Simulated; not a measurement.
`C[O][In]([Cl])[Br]` + H–F → `C[O][In]([F])[Cl]` + HBr at 400 K and 1 bar (ligand exchange at the In–Br bond).

Computed with an electronic-structure code on PBE0-D4/def2-TZVP structures; ΔE is electronic, products minus reactants. CCSD(T)/CBS adds triple-zeta CCSD(T) − MP2 to the extrapolated MP2 energy (def2 sets, frozen cores). This one scheme is used for every species. def2 core potentials past Kr. For Br, In outer-core shells are correlated without core-valence functions, which leaves a few kJ/mol of doubt a bond. Scalar relativity is left out up to krypton. Each species was taken in one conformer, which may not be the lowest.

| species | CCSD(T)/CBS energy (Eh) | H − E (kJ/mol) | S (J/(mol·K)) |
| --- | --- | --- | --- |
| `C[O][In]([Cl])[Br]` | -3338.04885 | 148.4 | 447.4 |
| H–F | -100.39570 | 36.5 | 182.2 |
| `C[O][In]([F])[Cl]` | -864.49222 | 149.6 | 424.3 |
| HBr | -2573.91920 | 27.6 | 207.2 |

H − E and S are ideal-gas, rigid-rotor, harmonic terms from PBE0-D4/def2-TZVP, for one conformer and one mirror image of each species. 1 Eh = 2625.50 kJ/mol, R = 8.31446 J/(mol·K).

Q: By hand: ΔE, ΔH, ΔS and ΔG.

A: ΔE = (-864.49222) + (-2573.91920) − (-3338.04885) − (-100.39570) = 0.03313 Eh = 87.0 kJ/mol. Δ(H − E) = 149.6 + 27.6 − 148.4 − 36.5 = -7.7, so ΔH = 79.3 kJ/mol. ΔS = 424.3 + 207.2 − 447.4 − 182.2 = 1.9 J/(mol·K). ΔG = 79.3 − 400 × (1.9)/1000 = 78.5 kJ/mol.

Q: By hand: the equilibrium constant, and the temperature at which ΔG would vanish if ΔH and ΔS stayed fixed.

A: log₁₀ K = −ΔG/(RT ln 10) = -10.3. ΔG = 0 at ΔH/ΔS = 41737 K, far beyond where these terms or the molecules hold.

The number of gas molecules stays the same, so ΔS is small and ΔH decides. A doubt of 5 kJ/mol in ΔE shifts log₁₀ K by 0.7 here. Other conformers and mirror images would add mixing entropy, several J/(mol·K) or more a flexible species. Modes under 60 cm⁻¹, often nearly free rotors, make the harmonic entropy too high. These are equilibria of isolated gas molecules and say nothing of rates. Largest T1 diagnostic: 0.016 (customary marks: 0.02 for closed shells, 0.045 for open ones).

Wall-clock times of runs on species here (2 to 8 atoms): PBE0-D4/def2-TZVP relaxation (4 runs), 0.76 to 32 s each on 2 to 4 threads, plus one NVIDIA H100 GPU for one of the runs; PBE0-D4/def2-TZVP vibrational analysis (4 runs), 1.2 s to 2.2 min each on 2 to 4 threads, plus one NVIDIA H100 GPU for one of the runs. They ran on AMD EPYC 7R13 or Arm Neoverse V1 (where recorded). Some hosts and some GPUs were shared, and the program was a development build.
